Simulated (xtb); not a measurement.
xtb input (GFN1-xTB):

```bash
xtb mol.xyz --gfn 1 --sp --chrg 0 --uhf 0
```
mol.xyz:
```
14

F      0.97272765     1.36834097    -1.43399398
H     -0.00015240     1.35930830    -1.26997518
O     -1.80058788    -0.01989476     1.32321743
H     -1.11414281    -0.73527553     1.34000439
H     -1.73281661     0.43264982     2.16928368
O      2.08891159    -0.81605466    -0.30246801
H      1.73767591    -0.03581553    -0.77893499
H      2.93452408    -0.54502339     0.06709680
O     -1.43884068     1.24647832    -0.97422846
H     -1.62851306     0.82308786    -0.09251102
H     -1.97992608     2.03762535    -1.04787812
O      0.16878109    -1.83915767     1.30273430
H     -0.02410368    -2.72546347     0.98236027
H      0.90679301    -1.49713195     0.74245781
```

Output:

```
           -------------------------------------------------
          |                Calculation Setup                |
           -------------------------------------------------

molecular fragmentation (1/2 indicates fragments):
11222222222222
# atoms in fragment 1/2:     2    12
 fragment masses (1/2) :       20.01       72.06
CMA distance (Bohr)    :   5.148
constraining FC (au)   :  0.0500

           -------------------------------------------------
          |                 G F N 1 - x T B                 |
           -------------------------------------------------

        Reference                      10.1021/acs.jctc.7b00118
      * Hamiltonian:
        H0-scaling (s, p, d)           1.850000    2.250000    2.000000
        zeta-weighting                 0.000000
      * Dispersion:
        s8                             2.400000
        a1                             0.630000
        a2                             5.000000
        s9                             0.000000
      * Repulsion:
        kExp                           1.500000
        rExp                           1.000000
      * Coulomb:
        alpha                          2.000000
        third order                    atomic
        anisotropic                    false
      * Halogen bond correction:
        rad-scale                      1.300000
        damping                        0.440000

          ...................................................
          :                      SETUP                      :
          :.................................................:
          :  # basis functions                  38          :
          :  # atomic orbitals                  38          :
          :  # shells                           28          :
          :  # electrons                        40          :
          :  # halogen bonds                     0          :
          :  max. iterations                   250          :
          :  Hamiltonian                  GFN1-xTB          :
          :  restarted?                      false          :
          :  GBSA solvation                  false          :
          :  PC potential                    false          :
          :  electronic temp.          300.0000000     K    :
          :  accuracy                    1.0000000          :
          :  -> integral cutoff          0.2500000E+02      :
          :  -> integral neglect         0.1000000E-07      :
          :  -> SCF convergence          0.1000000E-05 Eh   :
          :  -> wf. convergence          0.2000000E-04 e    :
          :  Broyden damping             0.4000000          :
          :  net charge                          0          :
          :  unpaired electrons                  0          :
          ...................................................

 iter      E             dE          RMSdq      gap      omega  full diag
   1    -28.9271267 -0.289271E+02  0.429E+00    9.19       0.0  T
   2    -28.9291835 -0.205689E-02  0.253E+00    9.01       1.0  T
   3    -28.9295138 -0.330283E-03  0.119E-01    8.50       1.0  T
   4    -28.9295735 -0.596944E-04  0.167E-02    8.62       1.6  T
   5    -28.9295746 -0.105575E-05  0.324E-03    8.64       8.3  T
   6    -28.9295746 -0.560470E-07  0.333E-04    8.65      80.3  T
   7    -28.9295746 -0.573845E-09  0.584E-05    8.65     457.7  T
   8    -28.9295746 -0.117382E-10  0.519E-06    8.65    5150.3  T

   *** convergence criteria satisfied after 8 iterations ***

         #    Occupation            Energy/Eh            Energy/eV
      -------------------------------------------------------------
         1        2.0000           -0.7843433             -21.3431
       ...           ...                  ...                  ...
        14        2.0000           -0.5289961             -14.3947
        15        2.0000           -0.5008161             -13.6279
        16        2.0000           -0.4956945             -13.4885
        17        2.0000           -0.4947283             -13.4622
        18        2.0000           -0.4928308             -13.4106
        19        2.0000           -0.4876709             -13.2702
        20        2.0000           -0.4856674             -13.2157 (HOMO)
        21                         -0.1679104              -4.5691 (LUMO)
        22                         -0.1452594              -3.9527
        23                         -0.1332134              -3.6249
        24                         -0.1110749              -3.0225
        25                         -0.0651196              -1.7720
       ...                                ...                  ...
        38                          0.4613881              12.5550
      -------------------------------------------------------------
                  HL-Gap            0.3177571 Eh            8.6466 eV
             Fermi-level           -0.3267889 Eh           -8.8924 eV

 SCC (total)                   0 d,  0 h,  0 min,  0.009 sec
 SCC setup                      ...        0 min,  0.000 sec (  1.096%)
 Dispersion                     ...        0 min,  0.000 sec (  0.545%)
 classical contributions        ...        0 min,  0.000 sec (  0.329%)
 integral evaluation            ...        0 min,  0.002 sec ( 23.543%)
 iterations                     ...        0 min,  0.002 sec ( 24.219%)
 molecular gradient             ...        0 min,  0.004 sec ( 48.598%)
 printout                       ...        0 min,  0.000 sec (  1.505%)

         :::::::::::::::::::::::::::::::::::::::::::::::::::::
         ::                     SUMMARY                     ::
         :::::::::::::::::::::::::::::::::::::::::::::::::::::
         :: total energy             -28.791380034992 Eh    ::
         :: gradient norm              0.017229575595 Eh/a0 ::
         :: HOMO-LUMO gap              8.646610039893 eV    ::
         ::.................................................::
         :: SCC energy               -28.929574636821 Eh    ::
         :: -> electrostatic           0.215802889572 Eh    ::
         :: repulsion energy           0.141103117815 Eh    ::
         :: dispersion energy         -0.002908515986 Eh    ::
         :: halogen bond corr.         0.000000000000 Eh    ::
         :: add. restraining           0.000000000000 Eh    ::
         :: total charge              -0.000000000000 e     ::
         :::::::::::::::::::::::::::::::::::::::::::::::::::::

           -------------------------------------------------
          |                Property Printout                |
           -------------------------------------------------

    * Orbital Energies and Occupations

         #    Occupation            Energy/Eh            Energy/eV
      -------------------------------------------------------------
         1        2.0000           -0.7843433             -21.3431
       ...           ...                  ...                  ...
         8        2.0000           -0.6097834             -16.5931
         9        2.0000           -0.6049996             -16.4629
        10        2.0000           -0.5899452             -16.0532
        11        2.0000           -0.5599754             -15.2377
        12        2.0000           -0.5447531             -14.8235
        13        2.0000           -0.5382270             -14.6459
        14        2.0000           -0.5289961             -14.3947
        15        2.0000           -0.5008161             -13.6279
        16        2.0000           -0.4956945             -13.4885
        17        2.0000           -0.4947283             -13.4622
        18        2.0000           -0.4928308             -13.4106
        19        2.0000           -0.4876709             -13.2702
Note: The following floating-point exceptions are signalling: IEEE_DENORMAL
normal termination of xtb
        20        2.0000           -0.4856674             -13.2157 (HOMO)
        21                         -0.1679104              -4.5691 (LUMO)
        22                         -0.1452594              -3.9527
        23                         -0.1332134              -3.6249
        24                         -0.1110749              -3.0225
        25                         -0.0651196              -1.7720
        26                         -0.0287067              -0.7811
        27                         -0.0143847              -0.3914
        28                         -0.0045542              -0.1239
        29                          0.0004727               0.0129
        30                          0.3055901               8.3155
        31                          0.3451816               9.3929
       ...                                ...                  ...
        38                          0.4613881              12.5550
      -------------------------------------------------------------
                  HL-Gap            0.3177571 Eh            8.6466 eV
             Fermi-level           -0.3267889 Eh           -8.8924 eV

  Mulliken/CM5 charges         n(s)   n(p)   n(d)
     1F    -0.50119 -0.56842   1.850  5.651  0.000
     2H     0.41545  0.52163   0.585  0.000  0.000
     3O    -0.70095 -1.05416   1.712  4.989  0.000
     4H     0.37174  0.55472   0.628  0.000  0.000
     5H     0.33734  0.50511   0.663  0.000  0.000
     6O    -0.69082 -1.04435   1.708  4.983  0.000
     7H     0.36733  0.53704   0.633  0.000  0.000
     8H     0.33979  0.50697   0.660  0.000  0.000
     9O    -0.67686 -1.04594   1.709  4.968  0.000
    10H     0.38229  0.56566   0.618  0.000  0.000
    11H     0.34990  0.51758   0.650  0.000  0.000
    12O    -0.70068 -1.05275   1.711  4.989  0.000
    13H     0.33961  0.50729   0.660  0.000  0.000
    14H     0.36706  0.54963   0.633  0.000  0.000

Wiberg/Mayer (AO) data.
largest (>0.10) Wiberg bond orders for each atom

 ---------------------------------------------------------------------------
     #   Z sym  total        # sym  WBO       # sym  WBO       # sym  WBO
 ---------------------------------------------------------------------------
     1   9 F    0.790 --     2 H    0.653
     2   1 H    0.835 --     1 F    0.653     9 O    0.182
     3   8 O    1.843 --     5 H    0.889     4 H    0.788    10 H    0.103
     4   1 H    0.880 --     3 O    0.788
     5   1 H    0.893 --     3 O    0.889
     6   8 O    1.837 --     8 H    0.888     7 H    0.822
     7   1 H    0.886 --     6 O    0.822
     8   1 H    0.891 --     6 O    0.888
     9   8 O    1.912 --    11 H    0.878    10 H    0.766     2 H    0.182
    10   1 H    0.871 --     9 O    0.766     3 O    0.103
    11   1 H    0.883 --     9 O    0.878
    12   8 O    1.836 --    13 H    0.888    14 H    0.800
    13   1 H    0.891 --    12 O    0.888
    14   1 H    0.884 --    12 O    0.800
 ---------------------------------------------------------------------------

Topologies differ in total number of bonds
Writing topology from bond orders to xtbtopo.mol

 dipole moment from electron density (au)
     X       Y       Z
  -0.2025   0.4682   0.9726  total (Debye):    2.792

           -------------------------------------------------
          | TOTAL ENERGY              -28.791380034992 Eh   |
          | GRADIENT NORM               0.017229575595 Eh/α |
          | HOMO-LUMO GAP               8.646610039893 eV   |
           -------------------------------------------------

------------------------------------------------------------------------
------------------------------------------------------------------------
 total:
 SCF:
```
